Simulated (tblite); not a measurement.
Parent: `[F:1]/[C:2]([SiH3:3])=[CH:4]\[CH2:5][SiH3:6]` with C2–C4–C5–Si6 94°, C3H9FSi2.

Structures optimised with GFN2-xTB, isolated species. One conformer each, not checked by frequencies here.

| coordinate of the parent | value |
| --- | --- |
| F1–C2 | 1.372 Å |
| C2–Si3 | 1.885 Å |
| C2=C4 | 1.330 Å |
| C4–C5 | 1.482 Å |
| C5–Si6 | 1.915 Å |
| F1–C2–Si3 | 113.6° |
| F1–C2–C4 | 117.8° |
| Si3–C2–C4 | 128.6° |
| C2–C4–C5 | 125.7° |
| C4–C5–Si6 | 110.1° |

Q: How does the shared frame change in `[CH3:1][CH2:2][SiH2:3][CH2:4]/[CH:5]=[C:6](/[F:7])[SiH3:8]` with C1–C2–Si3–C4 178°, C2–Si3–C4–C5 -61°, Si3–C4–C5–C6 108°, C5H13FSi2? Atoms pair as F1 = F7, C2 = C6, Si3 = Si8, C4 = C5, C5 = C4, Si6 = Si3 (parent first).

A: 
| parent | relative | value in the relative | change |
| --- | --- | --- | --- |
| F1–C2 | F7–C6 | 1.372 Å | 0.000 |
| C2–Si3 | C6–Si8 | 1.891 Å | +0.006 |
| C2=C4 | C6=C5 | 1.328 Å | -0.002 |
| C4–C5 | C5–C4 | 1.480 Å | -0.002 |
| C5–Si6 | C4–Si3 | 1.917 Å | +0.002 |
| F1–C2–Si3 | F7–C6–Si8 | 113.4° | -0.2 |
| F1–C2–C4 | F7–C6–C5 | 116.9° | -0.9 |
| Si3–C2–C4 | Si8–C6–C5 | 129.7° | +1.1 |
| C2–C4–C5 | C6–C5–C4 | 124.3° | -1.4 |
| C4–C5–Si6 | C5–C4–Si3 | 110.8° | +0.7 |

Of the parent's bonds, C2–Si3 changes most (+0.006 Å). Bonds of the relative outside the shared frame: C1–C2 1.525, C2–Si3 1.900 Å. Point group C1 → C1.

The numbers are calculated, not measured.

Timing: of two timed runs behind this (GFN2-xTB geometry optimisation; inputs of 15 to 21 atoms), the shorter took 1.1 s of wall time and the longer 1.2 s, on one thread of Arm Neoverse N1. The hosts were shared with other jobs, which can slow a run.
